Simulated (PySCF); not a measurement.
Structure elucidation problem

Molecular formula: C₅H₇NO₃Si. Simulated spectra:

¹H NMR (500 MHz, computed): δ 10.15 (s, 1H), 4.24 (s, 3H), 4.14 (s, 3H).

¹³C{¹H} NMR (computed): δ 199.2 (CH), 175.5 (C), 117.3 (C), 55.3 (CH3), 47.0 (C).

- shielding tensors at PBE0/pcSseg-1 (GIAO)
- GFN2-xTB structure
- program: PySCF
- in vacuum, one computed conformer, one averaged value for each set of equivalent atoms, relativity neglected

Referencing at the same level of theory: ¹H (σ = 31.72 ppm) and ¹³C (σ = 186.93 ppm) vs TMS.

Problem. Choose the structure that fits.
A. COC(=O)[C@@]([SiH3])(C#N)C=O
B. O=CO[Si@@H](O)n1cccc1
C. C#CC(=O)O[Si@@H](C)NC=O

Solution. A. 

- Rings plus π bonds: 4 (no ring in the answer).
- 5 carbon signals for 5 carbons: no two carbons are equivalent.
- Carbon types of the structure: 3 × C, 1 × CH, 1 × CH3, leaving 3 H on heteroatoms.
- δC 199.2: aldehyde carbonyl carbon; the double bond to the heteroatom, with no lone-pair donor beside it, deshields it most.
- δC 175.5: ester carbonyl carbon; it is a carbonyl in resonance with an O or N lone pair, the region of acids, esters and amides.
- δC 117.3: nitrile carbon; this is the usual window of a C≡N carbon, which has no attached hydrogen.
- δH 10.15: hydrogen on an aldehyde carbonyl carbon; the C=O anisotropy and electron withdrawal place aldehyde protons far downfield.
- δH 4.14: hydrogen on a methyl carbon bonded to O; its carbon carries O, which withdraws density.

The others: C#CC(=O)O[Si@@H](C)NC=O would give 4 signals for carbon-bound and other non-exchanging H, not 3; O=CO[Si@@H](O)n1cccc1 would give 3 carbon signals, not 5.

Shifts are as computed. Against solution values, carbons near 30 ppm lie about +3 ppm off and those near 130 ppm about +5 ppm. Of 1309 compounds with measured shifts, 239 miss one by over three times the rms of a fit or turn the order of signals round; such compounds aren't used in these exercises. No couplings were computed; multiplicities are counted from neighbouring protons, with m where these are inequivalent, close in shift, in a saturated or five-membered ring or joined by F or P, and br s for small geminal =CH2 splittings.

Cost: 3 timed runs behind this (PBE0/pcSseg-1 NMR shielding; inputs of 17 atoms) needed 63 to 94 s of wall time each, on one thread of Arm Neoverse N1 or Arm Neoverse V1. The hosts were shared with other jobs, which can slow a run.
